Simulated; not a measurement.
Coupled-cluster diagnostics for the cluster Na₄H₅ (the lowest doublet isomer of a short search).

Geometry of the doublet (PBE-D4/def2-SVP, loosely relaxed):

```
atom   x (Å)   y (Å)   z (Å)
 Na1  -1.354  -2.645   1.392
 Na2   1.016  -0.448   0.518
 Na3  -0.550   2.687  -1.856
 Na4  -2.319   0.180  -0.640
  H5   2.367   1.570  -0.470
  H6   0.650  -2.173   1.543
  H7   3.108   1.502  -0.260
  H8  -0.174   0.875  -0.600
  H9  -2.744  -1.548   0.372
```

Correlated methods freeze 4 core orbitals; core or outer-core shells of Na are correlated, in sets that lack core-valence functions. In the doublet, H5 and H7 lie 0.77 Å apart (atoms count from 1), so H2 has formed as a molecule. The structure comes from a short search, and lower isomers may exist.

**Question.** Estimate the CCSD(T) correlation energy, the shares of MP2 and (T), T1 and the reference's ⟨S²⟩ for: charge 0, doublet, own geometry in def2-SVP; and the rough time on 4 threads of Arm Neoverse V1 on a shared host.

**Answer.** 
```json
{"state": "charge 0, doublet, own geometry", "basis": "def2-SVP", "correlation (eV)": "-3.548", "MP2 share (%)": "75.9", "(T) share (%)": "0.6", "T1": "0.006", "⟨S²⟩ (pure)": "0.75 (0.75)", "wall time": "18 s", "remarks": "loose geometry"}
```
Customary marks for T1 are 0.02 (closed shells), 0.045 (open shells) and about 0.05 (3d metals). T1 stays under 0.02 throughout.
